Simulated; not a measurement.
Results of a calculation; reference values are marked as such.
Problem. Species: the seaborgium ion Sg7+. Configuration: [Rn] 5f13. Level of theory: Dirac Kohn-Sham, BLYP, spin-unpolarised, spherical densities, finite nucleus; open shells fill j = l - 1/2 first; Fermi nuclear charge, rms radius 5.97 fm (estimated from 0.836 A^(1/3) + 0.57 fm) (a radial shooting solver on a logarithmic mesh with Libxc functionals).

Spin-orbit splittings of the eigenvalues, e(l+1/2) - e(l-1/2), with zeta = 2 splitting/(2l+1) and mean radii in bohr:

| shell | occ. | splitting (eV) | zeta (eV) | <r> j=l-1/2 | <r> j=l+1/2 |
|---|---|---|---|---|---|
| 2p | 6 | 7972 | 5315 | 0.03523 | 0.04757 |
| 3p | 6 | 1903 | 1269 | 0.1092 | 0.1313 |
| 3d | 10 | 346.9 | 138.8 | 0.1122 | 0.1184 |
| 4p | 6 | 530.0 | 353.3 | 0.2488 | 0.2898 |
| 4d | 10 | 90.34 | 36.13 | 0.2820 | 0.2933 |
| 4f | 14 | 25.93 | 7.408 | 0.2737 | 0.2790 |
| 5p | 6 | 145.0 | 96.65 | 0.5175 | 0.6007 |
| 5d | 10 | 21.17 | 8.468 | 0.6447 | 0.6712 |
| 5f | 13 | 3.908 | 1.117 | 0.8250 | 0.8443 |
| 6p | 6 | 28.40 | 18.93 | 1.140 | 1.343 |
| 6d | 0 | ? | ? | 1.635 | 1.698 |

Estimate the 6d splitting.

Solution. 2.980 eV (zeta = 1.192 eV).

Run time: the run behind this needed 0.27 s on one thread (processor not recorded).
